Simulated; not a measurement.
Ionisation ladder of hassium, from Hs I to Hs VIII. Each ion is in the ground configuration listed by NIST, and IE = E(next ion) - E(this ion). All-electron calculation, scalar-relativistic Kohn-Sham, PBEsol, spin-polarised, spherical densities, finite nucleus; open shells are filled with parallel spins first (spin-orbit coupling, left out, can overturn this in heavy ions); Fermi nuclear charge, rms radius 5.97 fm (estimated from 0.836 A^(1/3) + 0.57 fm). Program: a radial shooting solver on a logarithmic mesh with Libxc functionals.

[
 {"species": "Hs I", "configuration": "[Rn] 5f14 6d6 7s2", "E (hartree)": "-42515.7204", "IE, Delta-SCF (eV)": "8.023", "-e(HOMO) (eV)": "3.927", "HOMO": "6d down", "IE, NIST (eV)": "7.6", "kind": "semi-emp.", "error (eV)": "+0.423"},
 {"species": "Hs II", "configuration": "[Rn] 5f14 6d5 7s2", "E (hartree)": "-42515.4255", "IE, Delta-SCF (eV)": "17.748", "-e(HOMO) (eV)": "14.222", "HOMO": "7s down", "IE, NIST (eV)": "18.2", "kind": "semi-emp.", "error (eV)": "-0.452"},
 {"species": "Hs III", "configuration": "[Rn] 5f14 6d5 7s1", "E (hartree)": "-42514.7733", "IE, Delta-SCF (eV)": "29.837", "-e(HOMO) (eV)": "24.410", "HOMO": "6d up", "IE, NIST (eV)": "29.3", "kind": "semi-emp.", "error (eV)": "+0.537"},
 {"species": "Hs IV", "configuration": "[Rn] 5f14 6d4 7s1", "E (hartree)": "-42513.6769", "IE, Delta-SCF (eV)": "39.134", "-e(HOMO) (eV)": "34.696", "HOMO": "7s up", "IE, NIST (eV)": "37.7", "kind": "semi-emp.", "error (eV)": "+1.434"},
 {"species": "Hs V", "configuration": "[Rn] 5f14 6d4", "E (hartree)": "-42512.2387", "IE, Delta-SCF (eV)": "51.636", "-e(HOMO) (eV)": "45.575", "HOMO": "6d up", "IE, NIST (eV)": "51.2", "kind": "semi-emp.", "error (eV)": "+0.436"},
 {"species": "Hs VI", "configuration": "[Rn] 5f14 6d3", "E (hartree)": "-42510.3411", "IE, Delta-SCF (eV)": "64.180", "-e(HOMO) (eV)": "57.847", "HOMO": "6d up", "IE, NIST (eV)": "64.0", "kind": "semi-emp.", "error (eV)": "+0.180"},
 {"species": "Hs VII", "configuration": "[Rn] 5f14 6d2", "E (hartree)": "-42507.9826", "IE, Delta-SCF (eV)": "77.213", "-e(HOMO) (eV)": "70.661", "HOMO": "6d up", "IE, NIST (eV)": "78.1", "kind": "semi-emp.", "error (eV)": "-0.887"},
 {"species": "Hs VIII", "configuration": "[Rn] 5f14 6d1", "E (hartree)": "-42505.1450", "IE, Delta-SCF (eV)": "90.645", "-e(HOMO) (eV)": "83.918", "HOMO": "6d up", "IE, NIST (eV)": "91.7", "kind": "semi-emp.", "error (eV)": "-1.055"}
]

Reference values: NIST Atomic Spectra Database (exp. = measured, semi-emp. = semi-empirical, theory = theoretical value adopted there). The ionisation energy per charge of the ion left behind rises most, in proportion, at Hs III ([Rn] 5f14 6d5 7s1), from 8.874 to 9.946 eV. Against the entries that are not theoretical the mean signed error is +0.9 % and the largest +5.6 %. Open shells are spherical and high-spin; term and fine-structure splittings are not resolved. Spin-orbit splitting is averaged out at the scalar-relativistic level.

Timing: 9 timed runs behind this took 0.45 to 5.7 s of wall time each (median 0.48 s), on one thread (processor not recorded).
